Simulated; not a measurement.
Reactions of CH$_{7}$BN$_{2}$, SMILES `CB(N)N`.

Gas-phase electronic energies from the program, PBE0-D4/def2-TZVP geometries. CCSD(T)/CBS adds triple-zeta CCSD(T) − MP2 to the extrapolated MP2 energy (def2 sets, frozen cores). This one scheme is used for every species. DFT in def2-TZVPP. Elements past krypton have def2 core potentials. For Br, Ga, Mg, Sn, Te outer-core shells are correlated without core-valence functions, which leaves a few kJ/mol of doubt a bond. Scalar relativity is left out up to krypton. One conformer a species, not always the lowest.

| reaction | CCSD(T)/CBS(def2) (eV) |
| --- | --- |
| `CB(N)N` + `OCOB[SiH3]` → `NB(N)CO` + `COB[SiH3]` | 0.47 |
| `CB(N)N` + `B[TeH]` → `CB(N)[TeH]` + `BN` | -0.33 |
| `CB(N)N` + `CC(=O)O` → `NBN` + `CCC(=O)O` | 0.40 |
| `CB(N)N` + `CO[SiH]([SiH3])Cl` → `CB(N)[SiH3]` + `CO[SiH](N)Cl` | 0.30 |
| `CB(N)N` + `N[SiH2]O[SiH3]` → `C[SiH](N)O[SiH3]` + `NBN` | -0.12 |
| `CB(N)N` + `FC[B](Cl)[GaH2]` → `C[B](N)[GaH2]` + `NB(Cl)CF` | ? |
| `CB(N)N` + `[AlH3]` → `N[B](N)[AlH2]` + CH₄ | 0.25 |
| `CB(N)N` + `[Cl][Mg][Br]` → `NB(N)Br` + `[CH3][Mg][Cl]` | ? |
| `CB(N)N` + `N[SiH](O)[SnH3]` → `NB(N)N` + `C[SiH](O)[SnH3]` | ? |
| `CB(N)N` + `COB(O)Cl` → `CB(N)B(O)Cl` + `CON` | 4.62 |

Problem. Fill in the missing values. (An estimate is asked.)

Solution. The program gave: `CB(N)N` + `FC[B](Cl)[GaH2]` → `C[B](N)[GaH2]` + `NB(Cl)CF`: -0.22 eV; `CB(N)N` + `[Cl][Mg][Br]` → `NB(N)Br` + `[CH3][Mg][Cl]`: +1.34 eV; `CB(N)N` + `N[SiH](O)[SnH3]` → `NB(N)N` + `C[SiH](O)[SnH3]`: -0.07 eV.

Largest T1 diagnostic: 0.015, for `B[TeH]`.

Wall times of runs on species here (3 to 14 atoms): PBE0-D4/def2-TZVPP single point (30 runs), 0.25 to 6.5 s each on 2 to 4 threads, plus one NVIDIA H100 GPU for one of the runs; PBE0-D4/def2-TZVP vibrational analysis (24 runs), 1.7 s to 5.3 min each on 2 to 4 threads. They ran on various AMD EPYC, Arm Neoverse and Intel Xeon processors (where recorded). Some hosts and some GPUs were shared with other jobs. The program was a development build.
